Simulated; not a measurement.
Energy profile

The step: C₂H₁₁NOSi₂ (CN[SiH]([SiH3])OC) → CH₆OSi₂ ([SiH3][SiH]1[CH2][O]1) + CH₅N ([CH3][NH2]) (still joined by a long Si–N bond); bonds formed: Si1–C5, N2–H6; bonds broken: C5–H6; bonds weakened to dative contacts: Si1–N2 (atoms numbered as in the saddle structure below).

```xyz
17
angstrom
Si -0.1567 0.9602 -0.2020
N 0.6118 -0.6438 -0.8181
C 0.4877 -1.8441 0.0105
O 0.4993 1.4347 1.2030
C 1.8118 1.3625 0.4605
H 1.5263 -0.0208 -0.6028
H -0.1447 1.8303 -1.4079
Si -2.4052 0.3513 0.2067
H 0.4741 -0.8264 -1.8065
H 1.1857 -2.6142 -0.3199
H 0.7214 -1.5767 1.0419
H -0.5281 -2.2405 -0.0212
H 2.5118 0.8226 1.1066
H 2.1825 2.3805 0.3203
H -2.5503 -0.6626 1.2909
H -2.9950 -0.2482 -1.0298
H -3.2322 1.5352 0.5680
```

Electronic energies by CCSD(T) at an estimated basis limit (MP2 extrapolated from triple and quadruple zeta, plus CCSD(T) − MP2 in triple zeta), on PBE0-D4/def2-TZVP structures; C$_{2}$H$_{11}$NOSi$_{2}$, closed shell; no counterpoise correction. Basis: def2-TZVPP and def2-QZVPP; cores frozen in the correlated methods. Extrapolation: Hartree–Fock as exp(−7.88 √X), correlation as X^−2.97.

Problem. Give the profile in kJ/mol, counted from the start structure. (Judge from chemistry; the value comes from the calculation.)

Solution. By the calculation:
| point | kJ/mol |
| --- | --- |
| start structure | 0.0 |
| saddle | 290.5 |
| end structure | 195.4 |
| separated: CH$_{6}$OSi$_{2}$ (linked as [SiH3][SiH]1[CH2][O]1; Si1, O4, C5, H7, Si8, H13, H14, H15, H16, H17; singlet) + CH$_{5}$N (linked as [CH3][NH2]; N2, C3, H6, H9, H10, H11, H12; singlet) | 244.9 |

No T1 diagnostic of these runs exceeds 0.015.

For scale, one of the runs: CCSD(T)/def2-TZVPP, 362 basis functions (an equivalent command: `dft run in.yaml --threads 3 --backend cuda`). Time: 19 s of wall clock on 3 CPU threads and a share of one NVIDIA H100; the host was shared. Peak host memory: 0.86 GiB.
